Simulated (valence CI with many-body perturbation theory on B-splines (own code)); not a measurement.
Results of a calculation; reference values are marked as such.
## Sensitivity of CI+MBPT for Fm35+

Level of theory: relativistic CI+MBPT: five valence electrons over a frozen Dirac-Fock core [Kr] 4d10 4f14, radial functions for each j: 6 s, 6 p, 5 d, 3 f, 1 g, with the one-electron correlation potential Σ1, the two-electron term Σ2, the three-electron term Σ3, Breit, model QED; selected CI, second order for the rest, scaled by the run's own slope (own B-spline code, finite nucleus).

The last digits are not significant, and no measured levels were compared; by estimate large intervals hold to a few tenths of a per cent, small ones and those within an open d or f shell to about a per cent. The list stops below the first excitations out of the core.

The reference run has the lowest level (5s^2 5p1/2^2 5p3/2) J=3/2 and an ionisation energy of 1224.97 eV. Its largest variational space holds 10000 state functions.

Levels are named by their leading jj configuration (3d3/2^4 stands for four electrons in 3d with j = 3/2), which in mixed levels can hold well under half, so a name can repeat and another be missing.

Changed runs:
A. correlating orbitals by l 3 3 3 2 1 → 4 4 3 1 1; lowest core n in screening and Σ2 2 → 3
B. cutoff of virtual states (hartree) 20000 → 2670
C. scale of Σ2 1 → 0; selection threshold (hartree) 2e-08 → 1e-05
D. start configuration 5s2 5p3 → 5s2 5p4 (bad on purpose)

Excitation energies of the reference run in cm⁻¹, and shifts in cm⁻¹:

```
                     Level  Reference        A       B      C
(5s^2 5p1/2 5p3/2^2) J=3/2     951564      +43     -66  -5580
(5s^2 5p1/2 5p3/2^2) J=5/2     982182      +57     -65  -4658
(5s^2 5p1/2 5p3/2^2) J=1/2    1022240      +90     -66  -3355
(5s^2 5p1/2^2 5d3/2) J=3/2    1047140      +59     -17   -551
(5s^2 5p1/2^2 5d5/2) J=5/2    1260600      +67     -36  +3103
(5s 5p1/2^2 5p3/2^2) J=5/2    1634180      +55     -20  -5880
(5s 5p1/2^2 5p3/2^2) J=1/2    1719730      +99     -20  -1721
(5s 5p1/2^2 5p3/2^2) J=3/2    1727390      +85     -22  +1920
    Ionisation energy (eV)    1224.97  +0.0042  -0.013  -0.90
```

Run D: It gave no result: the electrons of core and valence do not add up to the charge. The program said: "core and valence hold 66 electrons, the ion has 65".

Run times: 4 of the runs behind this took 68 to 86 s of wall time each, on one thread of Arm Neoverse V1. The hosts were shared with other jobs.
